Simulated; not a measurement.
A set of 12 reactions (group exchange), with CCSD(T)/CBS values in kJ/mol:

```json
{"reaction": "`C=C([SiH3])CC` + `C=C[SiH](O)O` → `C=C[Si](O)(O)[SiH3]` + `C=CCC`", "ΔE": "6.0"}
{"reaction": "`B[BH][GeH3]` + `C#CC` → `BC#C` + `C[BH][GeH3]`", "ΔE": "-70.3"}
{"reaction": "`C=N[SiH2][TeH]` + `CC1(F)CO1` → `C=N[SiH2]C` + `FC1([TeH])CO1`", "ΔE": "100.8"}
{"reaction": "`C[SiH2][Se]C` + `[CH3][AlH][SH]` → `C[SiH2][CH2][AlH][SH]` + `C[SeH]`", "ΔE": "53.7"}
{"reaction": "`C[Se][SiH2][Se]C` + `ClBCl` → `C[Se]B(Cl)Cl` + `C[Se][SiH3]`", "ΔE": "-3.2"}
{"reaction": "`C=C[CH2][GeH3]` + `FBF` → `C=CCB(F)F` + GeH₄", "ΔE": "-16.4"}
{"reaction": "`CC(F)(F)CF` + `[SH][GeH3]` → `F[CH2][GeH2][SH]` + `CC(F)F`", "ΔE": "7.1"}
{"reaction": "`[ZnH][O][GeH3]` + `CCN` → `N[CH2][GeH3]` + `C[O][ZnH]`", "ΔE": "130.1"}
{"reaction": "`N#CC=C=O` + `[CH3][GeH2][CH3]` → `[CH3][GeH]([CH3])[C]#N` + `C=C=O`", "ΔE": "-58.2"}
{"reaction": "`C=C[O][AlH][F]` + `CCC(=N)N` → `N=[C](N)[AlH][F]` + `C=COCC`", "ΔE": "184.6"}
{"reaction": "`C[SiH2][S][SbH2]` + `CC(N)=O` → `C[SiH2]C(N)=O` + `C[S][SbH2]`", "ΔE": "119.3"}
{"reaction": "`[CH3][In]([F])[I]` + `c1ccccc1` → `[CH3][In]([F])[c]1ccccc1` + HI", "ΔE": "158.1"}
```

Program: an electronic-structure code. Geometries: PBE0-D4/def2-TZVP. ΔE: electronic, gas phase. CCSD(T)/CBS is the MP2 limit (def2-TZVPP, def2-QZVPP) plus CCSD(T) − MP2 in def2-TZVPP, frozen cores. This one scheme is used for every species. Functionals use def2-TZVPP. B3LYP here is the variant with VWN-RPA as its local correlation; programs differ in this. def2 core potentials past Kr. For Ge, I, In, Sb, Se, Te outer-core shells are correlated without core-valence functions, which leaves a few kJ/mol of doubt a bond. Scalar relativity is left out up to krypton. One conformer a species, not always the lowest.

Problem. Give the mean, mean absolute and largest difference (level minus CCSD(T)/CBS, kJ/mol) for: PBE-D4, r2SCAN-D4, B3LYP-D4, ωB97X-V, PBE, PBE0, B3LYP, MP2/def2-TZVPP, SCS-MP2/def2-TZVPP, CCSD/def2-TZVPP, HF/def2-QZVPP, MP2/def2-QZVPP, SCS-MP2/def2-QZVPP, MP2/CBS(def2). (Estimate.)

Solution. The calculation gave: 
| level | mean | mean absolute | largest |
| --- | --- | --- | --- |
| PBE-D4 | -3.9 | 8.9 | -20.3 |
| r2SCAN-D4 | -0.2 | 4.6 | 12.2 |
| B3LYP-D4 | -1.6 | 4.1 | 10.1 |
| ωB97X-V | -0.8 | 3.3 | -7.8 |
| PBE | -3.7 | 9.6 | -20.7 |
| PBE0 | 0.0 | 6.6 | 14.5 |
| B3LYP | -1.4 | 5.9 | 11.8 |
| MP2/def2-TZVPP | 0.9 | 4.4 | -9.8 |
| SCS-MP2/def2-TZVPP | 0.3 | 3.8 | -7.9 |
| CCSD/def2-TZVPP | -0.6 | 2.2 | -6.7 |
| HF/def2-QZVPP | 7.3 | 9.8 | 33.0 |
| MP2/def2-QZVPP | 2.1 | 4.1 | 7.8 |
| SCS-MP2/def2-QZVPP | 1.4 | 3.0 | 7.7 |
| MP2/CBS(def2) | 2.8 | 4.2 | 7.5 |

The largest T1 diagnostic in the set is 0.017, for `C[O][ZnH]` (customary mark 0.02).

CCSD(T)/CBS is a level of theory with its own doubt, and the functionals carry their triple-zeta basis error, so these figures describe this set and don't rank the functionals.

Wall-clock times of runs on species here (2 to 17 atoms): PBE-D4/def2-TZVPP single point (48 runs), 0.4 to 12 s each on 2 to 4 threads, plus one NVIDIA H100 GPU for 3 of the runs; r2SCAN-D4/def2-TZVPP single point (48 runs), 0.8 to 11 s each on 2 to 4 threads, plus one NVIDIA H100 GPU for 3 of the runs; wB97X-V/def2-TZVPP single point (48 runs), 0.9 to 18 s each on 2 to 4 threads, plus one NVIDIA H100 GPU for 3 of the runs; MP2/def2-QZVPP single point (38 runs), 3.8 s to 19 min each on 2 to 4 threads, plus one NVIDIA H100 GPU for 3 of the runs; CCSD(T)/def2-QZVPP single point (7 runs), 2.6 to 61 s each on 2 threads, plus one NVIDIA H100 GPU for 3 of the runs; PBE0-D4/def2-TZVP vibrational analysis (38 runs), 3.6 s to 4.2 min each on 2 to 4 threads. They ran on various AMD EPYC, Arm Neoverse and Intel Xeon processors (where recorded). Some hosts and some GPUs were shared with other jobs. The program was a development build.
